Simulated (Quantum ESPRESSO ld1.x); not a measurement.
Input (ld1.x (Quantum ESPRESSO 7.5)):

```
 &input
    atom='Cf',
    iswitch=1,
    rel=2,
    dft='PBE',
    config='[Ar] 3d8 4s0 4p0',
    rel_dist='average',
    lsmall=.true.,
    prefix='ld1',
    max_out_wfc=37,
    file_charge='ld1.rho',
 /
```

Output (excerpt):

```
     Program LD1 v.7.5 starts

     --------------------------- All-electron run ----------------------------

     dirac relativistic calculation

     atomic number is 98.00
     dft =PBE   lsd =0 sic =0 latt =0  beta=0.20 tr2=1.0E-14
     Exchange-correlation= PBE
                           (   1   4   3   4   0   0   0)
     mesh =2149 r(mesh) =  99.38811 a.u. xmin = -8.00 dx = 0.00800
     1 Ry =  13.60569312 eV, c = 137.03599908

     n l j   nl                  e(Ry)          e(Ha)          e(eV)
     Spin orbit split results
     1 0 0.5 1S 1( 2.00)    -10346.9586     -5173.4793   -140777.5438
     2 0 0.5 2S 1( 2.00)     -2286.3641     -1143.1821    -31107.5686
     2 1 0.5 2P 1( 2.00)     -2223.6876     -1111.8438    -30254.8116
     2 1 1.5 2P 1( 4.00)     -1832.9850      -916.4925    -24939.0312
     3 0 0.5 3S 1( 2.00)      -843.7836      -421.8918    -11480.2611
     3 1 0.5 3P 1( 2.00)      -817.2821      -408.6411    -11119.6895
     3 1 1.5 3P 1( 4.00)      -719.5000      -359.7500     -9789.2967
     3 2 1.5 3D 1( 3.20)      -682.0240      -341.0120     -9279.4088
     3 2 2.5 3D 1( 4.80)      -662.3639      -331.1819     -9011.9195
     4 0 0.5 4S 1( 0.00)      -428.3502      -214.1751     -5828.0008
     4 1 0.5 4P 1( 0.00)      -416.7594      -208.3797     -5670.2999
     4 1 1.5 4P 1( 0.00)      -380.7684      -190.3842     -5180.6184
     Averaged results
     1 0     1S 1( 2.00)    -10346.9586     -5173.4793   -140777.5438
     2 0     2S 1( 2.00)     -2286.3641     -1143.1821    -31107.5686
     2 1     2P 1( 6.00)     -1963.2192      -981.6096    -26710.9580
     3 0     3S 1( 2.00)      -843.7836      -421.8918    -11480.2611
     3 1     3P 1( 6.00)      -752.0941      -376.0470    -10232.7610
     3 2     3D 1( 8.00)      -670.2279      -335.1140     -9118.9152
     4 0     4S 1( 0.00)      -428.3502      -214.1751     -5828.0008
     4 1     4P 1( 0.00)      -392.7654      -196.3827     -5343.8456

     final scf error:  1.2E-16 reached in  19 iterations

     Etot =  -55606.422910 Ry,  -27803.211455 Ha, -756563.925783 eV

     Ekin =   73322.721397 Ry,   36661.360698 Ha,  997606.446270 eV
     Encl = -135457.561678 Ry,  -67728.780839 Ha,-1842994.015383 eV
     Eh   =    7200.135051 Ry,    3600.067525 Ha,   97962.827945 eV
     Exc  =    -671.717680 Ry,    -335.858840 Ha,   -9139.184616 eV
```

Run on one thread of a shared host, so times are rough (Intel(R) Xeon(R) Processor @ 2.60GHz): 0.65 s of CPU time, 1.5 s wall, 19 iterations on 2149 mesh points.
